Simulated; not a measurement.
**Telling isomers of CH3NSiZn apart by their spectra**

These gas-phase data were calculated for one isomer of CH3NSiZn at r2SCAN-D4/def2-SVP (harmonic, unscaled wavenumbers; equilibrium rotational constants with average atomic masses):

* rotational constants: 85.73, 1.408, 1.408 GHz
* all wavenumbers above 1500 cm⁻¹: 2281, 2214, 2214, 2204

Candidates:

(1) `N#[C][Zn][SiH3]`, a singlet
(2) `N#C[SiH2][ZnH]`, a singlet

Q: Which structure fits? Where the bands don't settle it, estimate the moments of inertia from typical bond lengths.

A: Candidate (1). The rotational constants decide: (2) would give 8.613, 1.614, 1.381 GHz.

The same quantities for all candidates:

|  | rotational constants (GHz) | wavenumbers above 1500 cm⁻¹ | E above the lowest, r2SCAN-D4/def2-SVP (kcal/mol) |
| --- | --- | --- | --- |
| (1) | 85.73, 1.408, 1.408 | 2281, 2214, 2214, 2204 | 0.0 |
| (2) | 8.613, 1.614, 1.381 | 2287, 2215, 2209, 1863 | 8.5 |

Programs: an electronic-structure code.

Time and hardware: 4 timed runs behind this (inputs of 7 atoms) needed 17 to 73 s of wall time each, on 2 threads of Arm Neoverse V1. The hosts were shared, and the program was a development build.
